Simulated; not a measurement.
Removal energies from the protactinium ion Pa7+, [Hg] 6p4, by Delta-SCF beside the eigenvalue of the level emptied. Calculated with a radial shooting solver on a logarithmic mesh with Libxc functionals: non-relativistic Kohn-Sham, PBE, spin-polarised, spherical densities, point nucleus. Open shells are filled with parallel spins first.

removed from                  final configuration  Delta-SCF (eV)  -eigenvalue (eV)
6p                                       [Hg] 6p3          98.643            92.521
6s                         [Xe] 4f14 5d10 6s1 6p4          114.91            108.32
5d                          [Xe] 4f14 5d9 6s2 6p4          195.33            184.50
5p            [Kr] 4d10 4f14 5s2 5p5 5d10 6s2 6p4          280.34            268.68

Run times: 5 timed runs behind this took 0.17 to 0.19 s of wall time each (median 0.18 s), on one thread (processor not recorded).
